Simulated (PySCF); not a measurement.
## Energy of Po (polonium, neutral) between two integer charges

The 6p beta orbital of [Xe] 4f14 5d10 6s2 6p4 is emptied in steps (occupation f), with all orbitals relaxed, ending at [Xe] 4f14 5d10 6s2 6p3. All numbers are calculated (PySCF 2.14, scalar relativity through the core potential, in def2-TZVP with the def2 core potential (60 electrons) (6s5p3d2f, 50 functions)). The exact energy is a straight line in f; departures are measured from the line between the end points of the same method.

Question: Among UHF, LDA, PBE, PBE0, r2SCAN, LC-wPBE, BHandHLYP, MN15, which shows the largest delocalisation error (convex curve), and which is closest to linear?

Answer: Most convex: LDA (-0.878 eV at f = 0.5); closest to linear: LC-wPBE (0.025 eV).

```tsv
f	UHF (eV)	LDA (eV)	PBE (eV)	PBE0 (eV)	r2SCAN (eV)	LC-wPBE (eV)	BHandHLYP (eV)	MN15 (eV)
1	0.000	0.000	0.000	0.000	0.000	0.000	0.000	0.000
0.9	0.060	-0.313	-0.301	-0.213	-0.277	0.008	-0.138	-0.167
0.7	0.134	-0.734	-0.706	-0.498	-0.639	0.020	-0.327	-0.391
0.5	0.154	-0.878	-0.843	-0.593	-0.749	0.025	-0.394	-0.466
0.3	0.126	-0.740	-0.710	-0.498	-0.613	0.023	-0.336	-0.388
0.1	0.052	-0.318	-0.305	-0.213	-0.252	0.010	-0.147	-0.160
0	0.000	0.000	0.000	0.000	0.000	0.000	0.000	0.000
```

```
   method  E(f=0) − E(f=1) (eV)  −ε at f=1 (eV)  −ε at f=0.5 (eV)
      UHF                 7.259           7.935             7.233
      LDA                 8.605           5.140             8.586
      PBE                 8.303           4.961             8.291
     PBE0                 8.284           5.918             8.284
   r2SCAN                 8.246           5.164             8.320
  LC-wPBE                 8.302           8.393             8.310
BHandHLYP                 8.316           6.785             8.289
     MN15                 8.338           6.484             8.344
```

Reference removal energy between the ground levels: 8.418 eV (measured; NIST Atomic Spectra Database, ionization energies). The calculation has no spin-orbit coupling. UHF lacks correlation.

Cost: 8 timed runs behind this took 0.43 to 14 s of wall time each (median 6.3 s), on one thread of Arm Neoverse V2. The hosts were shared with other jobs, which can slow a run.
